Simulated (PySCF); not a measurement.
PySCF input for GeHBr, SMILES [GeH][Br] (connectivity only; charge and spin as stated), neutral, multiplicity 1, CAM-B3LYP/def2-TZVPD. Coordinates come from a PBE0-D3(BJ)/def2-TZVP optimisation.

```python
import numpy as np
from pyscf import gto, scf, dft, lo
from pyscf.data import radii
from pyscf.prop.polarizability import rks as pol

mol = gto.M(
    atom='''
    Ge    0.05082257   -1.20168534    0.00000000
    H    -1.54251760   -1.32872640    0.00000000
    Br   -0.00239442    1.13664735    0.00000000
    ''',
    basis='def2-TZVPD',
    charge=0,
    spin=0,
    symmetry=True,
    max_memory=1600,
    verbose=4,
)
mf = dft.RKS(mol, xc='cam-b3lyp').density_fit(auxbasis='def2-universal-jkfit')
mf.grids.level = 3
mf.conv_tol = 1e-10
mf.max_cycle = 100
mf.kernel()
mf.analyze()

# [left out here: the lines that compute and print the populations, bond orders and multipoles]
```

It prints:

```
PySCF version 2.14.0

[INPUT] verbose = 4
[INPUT] num. atoms = 3
[INPUT] num. electrons = 68
[INPUT] charge = 0
[INPUT] spin (= nelec alpha-beta = 2S) = 0
[INPUT] symmetry True subgroup None
[INPUT] Mole.unit = angstrom
[INPUT] Symbol           X                Y                Z      unit          X                Y                Z       unit  Magmom
[INPUT]  1 Ge     0.050822570000  -1.201685340000   0.000000000000 AA    0.096040738247  -2.270856180505   0.000000000000 Bohr   0.0
[INPUT]  2 H     -1.542517600000  -1.328726400000   0.000000000000 AA   -2.914935806321  -2.510928990479   0.000000000000 Bohr   0.0
[INPUT]  3 Br    -0.002394420000   1.136647350000   0.000000000000 AA   -0.004524798027   2.147952191713   0.000000000000 Bohr   0.0

nuclear repulsion = 270.362012526823
point group symmetry = Cs
symmetry origin: [-1.66740541e-09 -8.33702571e-10  0.00000000e+00]
symmetry axis x: [1.0000000e+00 1.3943517e-09 0.0000000e+00]
symmetry axis y: [-1.3943517e-09  1.0000000e+00  0.0000000e+00]
symmetry axis z: [0. 0. 1.]
num. orbitals of irrep A' = 81
num. orbitals of irrep A" = 39
number of shells = 42
number of NR pGTOs = 229
number of NR cGTOs = 120
basis = def2-TZVPD
ecp = {}


[settings echo left out]
init E= -4650.25725436206
HOMO (A') = -0.241137695227049  LUMO (A") = -0.101447266887259  gap/eV = 3.80117
cycle= 1 E= -4651.96495331101  delta_E= -1.71  |g|= 0.703  |ddm|= 1.53
HOMO (A') = -0.303881586103029  LUMO (A") = -0.124012489443136  gap/eV = 4.89449
cycle= 2 E= -4651.95971088696  delta_E= 0.00524  |g|= 0.77  |ddm|= 0.953
HOMO (A') = -0.308455359481314  LUMO (A") = -0.0822931094116495  gap/eV = 6.15419
cycle= 3 E= -4652.01860569498  delta_E= -0.0589  |g|= 0.0733  |ddm|= 0.466
HOMO (A') = -0.307805463676421  LUMO (A") = -0.0801990314924943  gap/eV = 6.19349
cycle= 4 E= -4652.01894925856  delta_E= -0.000344  |g|= 0.00912  |ddm|= 0.0372
HOMO (A') = -0.308448084951735  LUMO (A") = -0.0789598951819634  gap/eV = 6.24469
cycle= 5 E= -4652.01896957111  delta_E= -2.03e-05  |g|= 0.0036  |ddm|= 0.0156
HOMO (A') = -0.308440423669001  LUMO (A") = -0.079221057511937  gap/eV = 6.23738
cycle= 6 E= -4652.01897394449  delta_E= -4.37e-06  |g|= 0.000768  |ddm|= 0.00603
HOMO (A') = -0.308429510961719  LUMO (A") = -0.0791799227213339  gap/eV = 6.23820
cycle= 7 E= -4652.01897435528  delta_E= -4.11e-07  |g|= 0.000219  |ddm|= 0.00217
HOMO (A') = -0.308439881715323  LUMO (A") = -0.0791989017748618  gap/eV = 6.23796
cycle= 8 E= -4652.01897438519  delta_E= -2.99e-08  |g|= 6.02e-05  |ddm|= 0.000488
HOMO (A') = -0.308436042851391  LUMO (A") = -0.0791941057864545  gap/eV = 6.23799
cycle= 9 E= -4652.01897438872  delta_E= -3.52e-09  |g|= 1.95e-05  |ddm|= 0.000203
HOMO (A') = -0.308437819602277  LUMO (A") = -0.0791964530110887  gap/eV = 6.23798
cycle= 10 E= -4652.01897438904  delta_E= -3.19e-10  |g|= 3.2e-06  |ddm|= 5.69e-05
HOMO (A') = -0.308437313461542  LUMO (A") = -0.0791959265997404  gap/eV = 6.23798
cycle= 11 E= -4652.01897438904  delta_E= -5.46e-12  |g|= 1.03e-06  |ddm|= 9.86e-06
HOMO (A') = -0.308437328385825  LUMO (A") = -0.0791959975229828  gap/eV = 6.23797
Extra cycle  E= -4652.01897438904  delta_E=    0  |g|= 7.03e-07  |ddm|= 2.96e-06
converged SCF energy = -4652.01897438904
**** SCF Summaries ****
Total Energy =                       -4652.018974389043251
Nuclear Repulsion Energy =             270.362012526823150
One-electron Energy =                -7016.805168766837596
Two-electron Energy =                 2094.424181850971308
Two-electron Coulomb Energy =         2265.372177527245640
DFT Exchange-Correlation Energy =     -170.947995676274189
HOMO-LUMO gap [eV] =                     6.237974345847334
Wave-function symmetry = A'
occupancy for each irrep:     A'   A"
                              25    9
**** MO energy ****
MO #1 (A' #1), energy= -482.915241181409 occ= 2
MO #2 (A' #2), energy= -398.849183228156 occ= 2
MO #3 (A' #3), energy= -62.5574547524732 occ= 2
MO #4 (A' #4), energy= -56.3741515364341 occ= 2
MO #5 (A" #1), energy= -56.3730903402148 occ= 2
MO #6 (A' #5), energy= -56.372016513307 occ= 2
MO #7 (A' #6), energy= -49.8844908931457 occ= 2
MO #8 (A" #2), energy= -44.4091929707376 occ= 2
MO #9 (A' #7), energy= -44.4069640930791 occ= 2
MO #10 (A' #8), energy= -44.4049362715471 occ= 2
MO #11 (A' #9), energy= -8.75904504008592 occ= 2
MO #12 (A' #10), energy= -6.58632668822796 occ= 2
MO #13 (A" #3), energy= -6.58276011371668 occ= 2
MO #14 (A' #11), energy= -6.57947771156873 occ= 2
MO #15 (A' #12), energy= -6.3266141822763 occ= 2
MO #16 (A" #4), energy= -4.50534903037256 occ= 2
MO #17 (A' #13), energy= -4.49867956973764 occ= 2
MO #18 (A' #14), energy= -4.49203543633494 occ= 2
MO #19 (A' #15), energy= -2.70389454840186 occ= 2
MO #20 (A" #5), energy= -2.70320106014261 occ= 2
MO #21 (A' #16), energy= -2.70063340786678 occ= 2
MO #22 (A" #6), energy= -2.69774173975352 occ= 2
MO #23 (A' #17), energy= -2.69737981258814 occ= 2
MO #24 (A' #18), energy= -1.3271119367236 occ= 2
[...]
MO #62 (A' #43), energy= 0.438136663995722 occ= 0
MO #63 (A" #20), energy= 0.487755238189707 occ= 0
MO #64 (A' #44), energy= 0.493580760091177 occ= 0
MO #65 (A' #45), energy= 0.503809528720353 occ= 0
MO #66 (A" #21), energy= 0.526158448426729 occ= 0
MO #67 (A' #46), energy= 0.527813450701532 occ= 0
MO #68 (A' #47), energy= 0.54804732945269 occ= 0
MO #69 (A" #22), energy= 0.559768669021237 occ= 0
MO #70 (A' #48), energy= 0.563523998334705 occ= 0
MO #71 (A' #49), energy= 0.61796626517055 occ= 0
MO #72 (A' #50), energy= 0.659202290891669 occ= 0
MO #73 (A' #51), energy= 0.685955790432441 occ= 0
MO #74 (A' #52), energy= 1.02369382421464 occ= 0
MO #75 (A" #23), energy= 1.02880090160805 occ= 0
MO #76 (A' #53), energy= 1.03574010907122 occ= 0
MO #77 (A" #24), energy= 1.03864065682143 occ= 0
MO #78 (A" #25), energy= 1.0756945011006 occ= 0
MO #79 (A' #54), energy= 1.09453668225587 occ= 0
MO #80 (A' #55), energy= 1.10608924058137 occ= 0
MO #81 (A" #26), energy= 1.11704508445601 occ= 0
MO #82 (A' #56), energy= 1.13240474295988 occ= 0
MO #83 (A" #27), energy= 1.18969834488 occ= 0
MO #84 (A' #57), energy= 1.19266758810106 occ= 0
MO #85 (A' #58), energy= 1.3016235516616 occ= 0
MO #86 (A' #59), energy= 1.36094942452878 occ= 0
MO #87 (A" #28), energy= 1.56649575023803 occ= 0
MO #88 (A" #29), energy= 1.57536609050683 occ= 0
MO #89 (A' #60), energy= 1.57755821765485 occ= 0
MO #90 (A' #61), energy= 1.58251130134831 occ= 0
MO #91 (A" #30), energy= 1.60237622790738 occ= 0
MO #92 (A' #62), energy= 1.60588500162135 occ= 0
MO #93 (A' #63), energy= 1.62443091677823 occ= 0
MO #94 (A" #31), energy= 1.64219726386754 occ= 0
MO #95 (A' #64), energy= 1.67874992401591 occ= 0
MO #96 (A" #32), energy= 1.74895307517932 occ= 0
MO #97 (A' #65), energy= 1.75717274189186 occ= 0
MO #98 (A' #66), energy= 1.82032805133365 occ= 0
MO #99 (A' #67), energy= 1.8470538400524 occ= 0
MO #100 (A" #33), energy= 1.85790797602778 occ= 0
MO #101 (A" #34), energy= 1.91944319463073 occ= 0
MO #102 (A' #68), energy= 2.03820732965949 occ= 0
MO #103 (A' #69), energy= 2.14071200222551 occ= 0
MO #104 (A' #70), energy= 2.4144550874377 occ= 0
MO #105 (A' #71), energy= 2.66918679388731 occ= 0
MO #106 (A" #35), energy= 2.7631962576584 occ= 0
MO #107 (A" #36), energy= 2.7939661082254 occ= 0
MO #108 (A' #72), energy= 2.82666911778633 occ= 0
MO #109 (A' #73), energy= 2.84138817181927 occ= 0
MO #110 (A' #74), energy= 2.96797906442215 occ= 0
MO #111 (A" #37), energy= 3.80905699581839 occ= 0
MO #112 (A' #75), energy= 4.07205607376642 occ= 0
MO #113 (A' #76), energy= 4.16888335042407 occ= 0
MO #114 (A" #38), energy= 4.199099237852 occ= 0
MO #115 (A' #77), energy= 4.20136853870567 occ= 0
MO #116 (A" #39), energy= 4.206496299044 occ= 0
MO #117 (A' #78), energy= 4.22813350497292 occ= 0
MO #118 (A' #79), energy= 4.59351971317986 occ= 0
MO #119 (A' #80), energy= 5.36604713831068 occ= 0
MO #120 (A' #81), energy= 7.63159537944756 occ= 0
 ** Mulliken pop on meta-lowdin orthogonal AOs  **
 ** Mulliken pop  **
pop of  0 Ge 1s           1.99998
pop of  0 Ge 2s           1.99969
pop of  0 Ge 3s           1.99894
pop of  0 Ge 4s           1.77886
pop of  0 Ge 5s           0.00568
pop of  0 Ge 6s           0.00095
pop of  0 Ge 7s           0.00023
pop of  0 Ge 2px          1.99995
pop of  0 Ge 2py          1.99995
pop of  0 Ge 2pz          1.99995
pop of  0 Ge 3px          1.99983
pop of  0 Ge 3py          1.99977
pop of  0 Ge 3pz          1.99974
pop of  0 Ge 4px          1.05707
pop of  0 Ge 4py          0.61172
pop of  0 Ge 4pz          0.16182
pop of  0 Ge 5px          0.00446
pop of  0 Ge 5py          0.00646
pop of  0 Ge 5pz          0.00026
pop of  0 Ge 6px          0.00018
pop of  0 Ge 6py          0.00024
pop of  0 Ge 6pz          0.00007
pop of  0 Ge 3dxy         1.99955
pop of  0 Ge 3dyz         1.99959
pop of  0 Ge 3dz^2        1.99949
pop of  0 Ge 3dxz         1.99960
pop of  0 Ge 3dx2-y2      1.99930
pop of  0 Ge 4dxy         0.00246
pop of  0 Ge 4dyz         0.00310
pop of  0 Ge 4dz^2        0.00392
pop of  0 Ge 4dxz         0.00026
pop of  0 Ge 4dx2-y2      0.00621
pop of  0 Ge 5dxy         0.00189
pop of  0 Ge 5dyz         0.00257
pop of  0 Ge 5dz^2        0.00287
pop of  0 Ge 5dxz         0.00012
pop of  0 Ge 5dx2-y2      0.00278
pop of  0 Ge 6dxy         0.00006
pop of  0 Ge 6dyz         0.00010
pop of  0 Ge 6dz^2        0.00013
pop of  0 Ge 6dxz         0.00002
pop of  0 Ge 6dx2-y2      0.00029
pop of  0 Ge 7dxy         0.00017
pop of  0 Ge 7dyz         0.00002
pop of  0 Ge 7dz^2        0.00011
pop of  0 Ge 7dxz         0.00001
pop of  0 Ge 7dx2-y2      0.00013
pop of  0 Ge 4f-3         0.00070
pop of  0 Ge 4f-2         0.00001
pop of  0 Ge 4f-1         0.00024
pop of  0 Ge 4f+0         0.00020
pop of  0 Ge 4f+1         0.00016
pop of  0 Ge 4f+2         0.00038
pop of  0 Ge 4f+3         0.00041
pop of  1 H 1s            1.08206
pop of  1 H 2s            0.00264
pop of  1 H 3s            0.00082
pop of  1 H 2px           0.00179
pop of  1 H 2py           0.00040
pop of  1 H 2pz           0.00002
pop of  1 H 3px           0.00104
pop of  1 H 3py           0.00061
pop of  1 H 3pz           0.00002
pop of  2 Br 1s           1.99997
pop of  2 Br 2s           1.99928
pop of  2 Br 3s           1.99877
pop of  2 Br 4s           1.91967
pop of  2 Br 5s           0.00281
pop of  2 Br 6s           0.00183
pop of  2 Br 7s           0.00079
pop of  2 Br 2px          1.99998
pop of  2 Br 2py          1.99998
pop of  2 Br 2pz          1.99998
pop of  2 Br 3px          1.99978
pop of  2 Br 3py          1.99969
pop of  2 Br 3pz          1.99974
pop of  2 Br 4px          1.97453
pop of  2 Br 4py          1.51139
pop of  2 Br 4pz          1.82786
pop of  2 Br 5px          0.00206
pop of  2 Br 5py          0.00233
pop of  2 Br 5pz          0.00028
pop of  2 Br 6px          0.00021
pop of  2 Br 6py          0.00033
pop of  2 Br 6pz          0.00013
pop of  2 Br 7px          0.00036
pop of  2 Br 7py          0.00017
pop of  2 Br 7pz          0.00020
pop of  2 Br 3dxy         1.99992
pop of  2 Br 3dyz         1.99991
pop of  2 Br 3dz^2        1.99992
pop of  2 Br 3dxz         1.99993
pop of  2 Br 3dx2-y2      1.99991
pop of  2 Br 4dxy         0.00217
pop of  2 Br 4dyz         0.00337
pop of  2 Br 4dz^2        0.00173
pop of  2 Br 4dxz         0.00006
pop of  2 Br 4dx2-y2      0.00603
pop of  2 Br 5dxy         0.00013
pop of  2 Br 5dyz         0.00019
pop of  2 Br 5dz^2        0.00015
pop of  2 Br 5dxz         0.00001
pop of  2 Br 5dx2-y2      0.00026
pop of  2 Br 6dxy         0.00025
pop of  2 Br 6dyz         0.00005
pop of  2 Br 6dz^2        0.00007
pop of  2 Br 6dxz         0.00000
pop of  2 Br 6dx2-y2      0.00005
pop of  2 Br 7dxy         0.00020
pop of  2 Br 7dyz         0.00011
pop of  2 Br 7dz^2        0.00001
pop of  2 Br 7dxz         0.00000
pop of  2 Br 7dx2-y2      0.00004
pop of  2 Br 4f-3         0.00053
pop of  2 Br 4f-2         0.00000
pop of  2 Br 4f-1         0.00020
pop of  2 Br 4f+0         0.00008
pop of  2 Br 4f+1         0.00001
pop of  2 Br 4f+2         0.00023
pop of  2 Br 4f+3         0.00031
 [note: PySCF takes these on meta-Lowdin orbitals]
 ** Mulliken atomic charges  **
charge of    0Ge =      0.34736
charge of    1H =     -0.08941
charge of    2Br =     -0.25795
Dipole moment(X, Y, Z, Debye):  0.03548, -1.86622,  0.00000
Mulliken charges [ 0.2842 -0.0024 -0.2818] spin [0. 0. 0.]
lowdin charges [ 0.3598 -0.2541 -0.1056] spin [0. 0. 0.]
meta_lowdin charges [ 0.3474 -0.0894 -0.2579] spin [0. 0. 0.]
IAO charges [ 0.3653 -0.1155 -0.2498] spin [0. 0. 0.]
bond order Ge1-H2: Mayer 0.986, Wiberg (Lowdin) 1.206
bond order Ge1-Br3: Mayer 1.110, Wiberg (Lowdin) 2.287
bond order H2-Br3: Mayer -0.010, Wiberg (Lowdin) 0.286
dipole / D [ 0.0355 -1.8662  0.    ] traceless quadrupole (Buckingham) / D A [[-3.8125  0.6103  0.    ]
 [ 0.6103  0.7366  0.    ]
 [ 0.      0.      3.0759]]
ESP charges [ 0.2166 -0.0454 -0.1712]
Isotropic polarizability 57.4182099475
Polarizability anisotropy 28.2297706758
```

Self-consistency was reached.

Cost: very roughly 20 core-seconds.
